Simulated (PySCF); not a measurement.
Isomers of C6H10O. Level of theory: PySCF, TDDFT PBE0/def2-SVPD, vertical, gas phase, core orbitals frozen in the response. Geometries: GFN2-xTB; one conformer of each isolated species. Triplets are in the Tamm–Dancoff approximation.

A. `COC[C@@H]1C=CC1`
B. `C=CC(=C)OCC`
C. `C=C[C@@H](C)C(C)=O`
D. `C(CC=C)C(=O)C`

Lowest singlet levels (six at most, fewer where fewer were computed) with oscillator strengths:

1. 4.51 eV (f 0.000); 6.22 eV (f 0.001); 6.64 eV (f 0.054); 6.80 eV (f 0.107); 7.21 eV (f 0.018); 7.50 eV (f 0.017); T1 3.91 eV
2. 4.30 eV (f 0.008); 6.27 eV (f 0.076); 6.45 eV (f 0.055); 6.71 eV (f 0.002); 7.35 eV (f 0.002); 7.42 eV (f 0.011); T1 3.68 eV
3. 5.56 eV (f 0.351); 6.25 eV (f 0.012); 6.54 eV (f 0.235); 6.66 eV (f 0.004); 6.83 eV (f 0.025); 7.52 eV (f 0.002); T1 3.29 eV
4. 6.50 eV (f 0.075); 6.75 eV (f 0.003); 7.18 eV (f 0.012); 7.27 eV (f 0.074); 7.31 eV (f 0.036); 7.48 eV (f 0.027); T1 4.29 eV

Problem. Which spectrum belongs to which structure?

Solution. 1 = D, 2 = C, 3 = B, 4 = A.
- A: S1 at 6.50 eV, HOMO→LUMO (83%), HOMO-1→LUMO (13%); Löwdin shares by element: HOMO carbon 45% or more, oxygen 28% (atoms not listed hold the other 27%); LUMO carbon 68% or more, hydrogen 13% or more (atoms not listed hold the other 19%); HOMO -7.02 and LUMO 0.30 eV.
- B: S1 at 5.56 eV, HOMO→LUMO (91%); Löwdin shares by element: HOMO carbon 67% or more, oxygen 12% (atoms not listed hold the other 21%); LUMO carbon 80% or more (atoms not listed hold the other 20%); HOMO -6.50 and LUMO -0.60 eV; point group Cs.
- C: S1 at 4.30 eV, HOMO→LUMO (85%); Löwdin shares by element: HOMO oxygen 45%, carbon 32% or more (atoms not listed hold the other 24%); LUMO carbon 51% or more, oxygen 23% (atoms not listed hold the other 26%); HOMO -7.10 and LUMO -0.86 eV.
- D: S1 at 4.51 eV, HOMO→LUMO (80%), HOMO-1→LUMO (18%); Löwdin shares by element: HOMO oxygen 40%, carbon 34% or more (atoms not listed hold the other 26%); LUMO carbon 52% or more, oxygen 34%; HOMO -7.21 and LUMO -0.48 eV.

Time and hardware: 4 timed runs behind this (TDDFT PBE0/def2-SVPD; inputs of 17 atoms) took 16 to 35 s of wall time each, on one thread of various AMD EPYC, Arm Neoverse and Intel Xeon processors. The hosts were shared, so the times are rough.
